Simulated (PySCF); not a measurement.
## Substituent chemical shifts

Parent skeleton `[CH2:1]=[CH:2][CH2:3][O:4][SiH2:5][C:6]#[N:7]`; one hydrogen on atom 3 is replaced by X. Hydrogens on one atom are averaged.

PySCF 2.14 calculation with coordinates at the GFN2-xTB level and PBE0/pcSseg-1 with gauge-including orbitals; no relativistic terms, no solvent model, single conformer.

References, each an isolated molecule treated in the same way: 13C (186.93 ppm) and 29Si (349.16 ppm) and 1H (31.72 ppm) against TMS; 17O (336.08 ppm) against H2O; 15N (267.73 ppm) vs NH3.

Parent (X = H): C1 119.9, C2 142.4, C3 68.7, O4 19.4, Si5 -58.1, C6 124.8, N7 361.2, H(C1) 5.81, H(C2) 6.11 ppm. Effects are Δδ = δ(X) − δ(H), positive for deshielding.

Known members:
```csv
X,C1,C2,C3,O4,Si5,C6,N7,H(C1),H(C2)
vinyl,+4.8,+5.7,+17.6,+39.0,-5.0,+1.8,+3.1,-0.24,+0.20
N=CH2,+2.2,+6.7,+31.5,+50.6,-6.7,+2.8,-6.4,-0.34,+0.23
COOH,+5.1,-2.8,+7.2,-0.4,-6.1,+3.0,-10.3,+0.24,+0.06
CH3,+6.1,+8.6,+10.3,+40.4,-5.3,+2.3,+0.2,-0.15,+0.34
C2H5,+8.8,+7.5,+16.1,+40.1,-6.0,+2.9,-0.8,-0.05,+0.28
```

Four more derivatives gave (Δδ, ppm):
| compound | C1 | C2 | C3 | O4 | Si5 | C6 | N7 | H(C1) | H(C2) |
| --- | --- | --- | --- | --- | --- | --- | --- | --- | --- |
| 1 | +4.7 | +3.9 | +32.1 | +69.0 | -6.0 | +2.3 | -2.9 | -0.16 | +0.44 |
| 2 | +7.6 | +4.8 | +15.5 | +20.1 | -8.0 | +2.3 | -8.6 | -0.04 | -0.31 |
| 3 | +5.6 | -7.2 | +14.8 | +4.4 | -3.1 | +1.7 | -6.7 | +0.15 | +0.08 |
| 4 | +9.0 | +2.3 | +11.9 | +33.0 | +0.4 | -0.1 | +2.0 | +0.00 | -0.03 |

Task: Their substituents are CH2CN, CHO, COCH3, OSiH3. Which is which?

Result: 1: X = OSiH3 (C=C[C@@H](O[SiH3])O[SiH2]C#N); 2: X = COCH3 (C=C[C@H](O[SiH2]C#N)C(C)=O); 3: X = CHO (C=C[C@@H](C=O)O[SiH2]C#N); 4: X = CH2CN (C=C[C@@H](CC#N)O[SiH2]C#N).

Unscaled 17O shifts of doubly bonded oxygen tend to come out too high, by tens of ppm or more. Experimental scales use liquid or dissolved standards, which lie at an offset from isolated H2O (liquid H2O: subtract about 36 ppm) and NH3 (liquid NH3: subtract about 20 ppm). Unscaled 15N shifts of sp2 nitrogen come out 20 to 40 ppm too high even then.

Run times: 10 timed runs behind this (PBE0/pcSseg-1 NMR shielding; inputs of 14 to 20 atoms) needed 46 s to 1.8 min of wall time each (median 76 s), on one thread of Arm Neoverse N1. The hosts were shared with other jobs, which can slow a run.
